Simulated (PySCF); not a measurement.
How methods differ on the ionisation energy of Ds⁷⁵⁺

Ds⁷⁵⁺ [Ar] 3d10 4s2 4p5 (2P) → Ds⁷⁶⁺ [Ar] 3d10 4s2 4p4 (3P), as a difference of total energies. Computed with PySCF 2.14 in an even-tempered Gaussian basis (17 s from 14 bohr⁻², ratio 2.5; 14 p from 19 bohr⁻², ratio 2.5; 7 d from 33 bohr⁻², ratio 2.5; 4 f from 89 bohr⁻², ratio 2.7; 4 g from 130 bohr⁻², ratio 2.7), with the spin-free X2C one-electron Hamiltonian (Gaussian nucleus). Correlated levels: outer shells: [Ne] frozen; virtual orbitals above 40 to 60 times the deepest correlated orbital energy dropped. The calculations carry no spin-orbit coupling.

| method | ionisation energy (eV) |
| --- | --- |
| UHF | 6308.5 |
| LDA | 6311.7 |
| PBE | 6310.9 |
| PBE0 | 6310.8 |
| r2SCAN | 6310.9 |
| PW91 | 6311.8 |
| BHandHLYP | 6310.6 |
| MP2 (outer shells) | 6310.3 |
| SCS-MP2 (outer shells) | 6310.1 |

Spin-orbit coupling is strong in these open shells (close to jj coupling). The scalar numbers leave it out and a first-order estimate fails, so it can dominate the gap to the real levels.

Breit and QED terms and the two-electron picture change are absent.

For comparison: 6080 ± 100 eV (theoretical estimate listed by NIST; NIST Atomic Spectra Database, ionization energies).
